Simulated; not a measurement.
Results at the PBE0-D4/def2-TZVP geometry: HOMO–LUMO gap (B3LYP/def2-TZVPP) 6.48 eV; LUMO energy (ωB97M-V/def2-TZVPP) -0.21 eV; size of the dipole moment (PBE/def2-TZVPP) 2.36 D.

Each molecule was computed in one conformer, which needn't be the lowest.

(1) Which molecule gave them?
A. `O[Si](O)(O)[O][Sn]([F])([O][Si](O)(O)O)[O][Si](O)(O)O`
B. `[Cl][SnH]([Cl])[Br]`
C. `C[O][SnH]([Cl])[S]C`
D. `[CH3][Sn]([CH3])([Cl])[Cl]`

## Answers

(1) A. The others give `[CH3][Sn]([CH3])([Cl])[Cl]`: 6.96, 1.14, 3.71; `C[O][SnH]([Cl])[S]C`: 5.42, 0.59, 1.56; `[Cl][SnH]([Cl])[Br]`: 6.00, -0.39, 1.79.

B3LYP here is the variant with VWN-RPA as its local correlation; programs differ in this.

Wall times of runs on species here: PBE0-D4/def2-TZVP vibrational analysis (2 runs), 36 s to 2.1 min each. They ran on one NVIDIA H100 GPU, with 2 threads of AMD EPYC 7R13. Shared hosts and GPUs; development build.
